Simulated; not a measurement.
Values are calculated unless marked as measured or tabulated.
Ionisation ladder of astatine, from At XLVIII to At LII. Each ion is in the ground configuration listed by NIST, and IE = E(next ion) - E(this ion). Level of theory: scalar-relativistic Kohn-Sham, PBEsol, spin-unpolarised, spherical densities, finite nucleus; Fermi nuclear charge, rms radius 5.5391 fm (a radial shooting solver on a logarithmic mesh with Libxc functionals).

| species | configuration | E (hartree) | IE, Delta-SCF (eV) | -e(HOMO) (eV) | HOMO | <r> HOMO (bohr) | IE, NIST (eV) | kind | error (eV) |
|---|---|---|---|---|---|---|---|---|---|
| At XLVIII | [Kr] 4d2 | -21318.6991 | 2488.6 | 2456.2 | 4d | 0.341 | 2510 | theory | -21.4 |
| At XLIX | [Kr] 4d1 | -21227.2460 | 2556.6 | 2523.9 | 4d | 0.339 | 2576 | theory | -19.4 |
| At L | [Kr] | -21133.2936 | 2900.2 | 2868.3 | 4p | 0.340 | 2841 | theory | +59.2 |
| At LI | [Ar] 3d10 4s2 4p5 | -21026.7150 | 2968.1 | 2936.1 | 4p | 0.339 | 2905 | theory | +63.1 |
| At LII | [Ar] 3d10 4s2 4p4 | -20917.6382 | 3036.3 | 3004.2 | 4p | 0.337 | 2977 | theory | +59.3 |

Reference values: NIST Atomic Spectra Database (exp. = measured, semi-emp. = semi-empirical, theory = theoretical value adopted there). The ionisation energy per charge of the ion left behind rises most, in proportion, at At L ([Kr]), from 52.175 to 58.003 eV. Spin polarisation and multiplet splitting are left out, so open shells lie too high by an amount that depends on their filling. Spin-orbit splitting is averaged out at the scalar-relativistic level.

Beside tabulated values, note that spin-unpolarised runs miss the spin-polarisation part of the exchange energy of open shells, and scalar-relativistic runs lack spin-orbit coupling.

Timing: 6 timed runs behind this took 0.09 to 4.2 s of wall time each (median 0.095 s), on one thread (processor not recorded).
